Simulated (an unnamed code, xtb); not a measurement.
PBE against PBE0 for C3H5Al (SMILES [AlH2][C]1=CC1), multiplicity 1. Each level is taken at its own relaxed geometries (xtb for GFN2-xTB; the unnamed code for the rest; where no basis is named, def2-TZVP; DFT functionals carry a dispersion term only where D3 is named).

The structure compared is the lowest at PBE0 among those that both levels reach and that pass the checks made (modes over 15 cm⁻¹, clear bonding, no singlet with degenerate open orbitals and, where defined, T1 under 0.022 for singlets or 0.03 for open shells and <S²> within 0.1 of the pure value). Its geometry at PBE0:

```xyz
9

Al    -0.8447     1.5679     0.7212
C      0.0092     0.0572    -0.0942
C      0.5620    -0.4748    -1.1492
C      0.5322    -1.3815     0.0095
H     -1.3094     1.4913     2.2330
H     -1.0689     2.8751    -0.1466
H      0.8544    -0.3542    -2.1803
H     -0.1804    -2.2053     0.0360
H      1.4458    -1.5756     0.5705
```
Charge 0, spin multiplicity 1.

| quantity | GFN2-xTB | PBE | PBE0 | PBE − PBE0 |
|---|---|---|---|---|
| mean Al–H bond (Å) | 1.550 | 1.594 | 1.584 | +0.010 |
| mean C–Al bond (Å) | 1.951 | 1.926 | 1.917 | +0.009 |
| shortest C–C bond (Å) | 1.318 | 1.317 | 1.304 | +0.012 |
| longest C–C bond (Å) | 1.554 | 1.550 | 1.534 | +0.016 |
| mean C–H bond (Å) | 1.077 | 1.093 | 1.086 | +0.007 |
| highest mode (cm⁻¹) | 3212 | 3169 | 3267 | -98 |
| harmonic zero-point energy (kcal/mol) | 36.20 | 36.42 | 37.69 | -1.27 |

The ab initio and DFT runs are restricted. Only some starts were tried; other isomers or loose complexes may lie lower. Modes are matched by rank, not by symmetry. 

PBE0 is itself an approximate functional, so these are differences between two approximations. Differences are taken before rounding.
The multiplicity was held at 1; other spin states were not compared, and one may lie lower.
Bonds are judged by distance (1.2 times the sum of covalent radii, 1.32 for bridging hydrogen, 1.5 where pieces are held stiffly; atoms across a flat four-ring of two O, N, S or halogen bridges, and doubly bridged s-block atoms, are not joined).
